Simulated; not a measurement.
A set of 12 reactions (hydrogenolysis), with CCSD(T)/CBS values in kJ/mol:

```json
{"reaction": "`O=C=C(O)F` + H₂ → `O=C=CF` + H₂O", "ΔE": "-106.6"}
{"reaction": "`C[SiH2][Al]([F])[F]` + H₂ → `[F][Al]([F])[SiH3]` + CH₄", "ΔE": "-30.2"}
{"reaction": "`CSB1O[SiH]1N` + H₂ → `N[SiH]1BO1` + CH₃SH", "ΔE": "58.9"}
{"reaction": "`NC[SiH](O)Br` + H₂ → `C[SiH](O)Br` + NH₃", "ΔE": "-116.7"}
{"reaction": "`N[AsH][SiH3]` + H₂ → `[SiH3][AsH2]` + NH₃", "ΔE": "-69.3"}
{"reaction": "`[OH][AlH][CH2]S` + H₂ → `[OH][AlH2]` + CH₃SH", "ΔE": "-15.8"}
{"reaction": "`CSB(O)Cl` + H₂ → `CSBO` + HCl", "ΔE": "69.9"}
{"reaction": "`[NH2][SnH]([F])[Cl]` + H₂ → `[NH2][SnH2][Cl]` + H–F", "ΔE": "40.0"}
{"reaction": "`C=C[SiH2]S` + H₂ → `C=C[SiH3]` + H₂S", "ΔE": "43.1"}
{"reaction": "`[CH3][SnH2][CH2][SiH3]` + H₂ → `[CH3][SnH2][CH3]` + SiH₄", "ΔE": "-13.1"}
{"reaction": "`C[SiH2]BBr` + H₂ → `B[SiH2]C` + HBr", "ΔE": "82.1"}
{"reaction": "`[F][GeH]([AlH2])[SiH3]` + H₂ → `[F][GeH2][AlH2]` + SiH₄", "ΔE": "0.0"}
```

Computed with an electronic-structure code on PBE0-D4/def2-TZVP structures; ΔE is electronic, products minus reactants. CCSD(T)/CBS is the MP2 limit (def2-TZVPP, def2-QZVPP) plus CCSD(T) − MP2 in def2-TZVPP, frozen cores. This one scheme is used for every species. Functionals use def2-TZVPP. B3LYP here is the variant with VWN-RPA as its local correlation; programs differ in this. Elements past krypton have def2 core potentials. For As, Br, Ge, Sn outer-core shells are correlated without core-valence functions, which leaves a few kJ/mol of doubt a bond. Scalar relativity is left out up to krypton. One conformer a species, not always the lowest.

**Question.** Give the mean, mean absolute and largest difference (level minus CCSD(T)/CBS, kJ/mol) for: PBE-D4, PBE0-D4, B3LYP-D4, ωB97X-V, B2PLYP, PBE, HF/def2-TZVPP, MP2/def2-TZVPP, SCS-MP2/def2-TZVPP, CCSD/def2-TZVPP, CCSD(T)/def2-TZVPP, HF/def2-QZVPP, MP2/CBS(def2), CCSD/CBS(def2). (Estimate.)

**Answer.** The program gave:
| level | mean | mean absolute | largest |
| --- | --- | --- | --- |
| PBE-D4 | 6.7 | 6.9 | 22.3 |
| PBE0-D4 | 1.4 | 3.6 | 12.3 |
| B3LYP-D4 | 0.7 | 3.9 | 12.1 |
| ωB97X-V | -1.0 | 4.8 | 12.0 |
| B2PLYP | -4.0 | 5.3 | -11.5 |
| PBE | 1.3 | 4.5 | 20.0 |
| HF/def2-TZVPP | -22.2 | 22.2 | -33.2 |
| MP2/def2-TZVPP | 3.1 | 4.1 | 9.6 |
| SCS-MP2/def2-TZVPP | -2.3 | 3.1 | -9.8 |
| CCSD/def2-TZVPP | -7.4 | 7.4 | -10.6 |
| CCSD(T)/def2-TZVPP | -2.4 | 3.3 | -7.0 |
| HF/def2-QZVPP | -22.3 | 22.3 | -34.0 |
| MP2/CBS(def2) | 5.5 | 6.1 | 10.3 |
| CCSD/CBS(def2) | -5.0 | 5.0 | -7.9 |

The largest T1 diagnostic in the set is 0.016, for `O=C=C(O)F` (customary mark 0.02).

CCSD(T)/CBS is a level of theory with its own doubt, and the functionals carry their triple-zeta basis error, so these figures describe this set and don't rank the functionals.

Wall-clock times of runs on species here (2 to 14 atoms): PBE-D4/def2-TZVPP single point (34 runs), 0.1 to 4.7 s each on 2 to 4 threads, plus one NVIDIA H100 GPU for one of the runs; wB97X-V/def2-TZVPP single point (34 runs), 0.15 to 14 s each on 2 to 4 threads, plus one NVIDIA H100 GPU for one of the runs; PBE0-D4/def2-TZVP relaxation (34 runs), 0.15 s to 1.7 min each on 2 to 4 threads, plus one NVIDIA H100 GPU for 2 of the runs; PBE0-D4/def2-TZVP vibrational analysis (27 runs), 0.15 s to 3.8 min each on 2 to 4 threads. They ran on various AMD EPYC, Arm Neoverse and Intel Xeon processors (where recorded). Some hosts and some GPUs were shared with other jobs. The program was a development build.
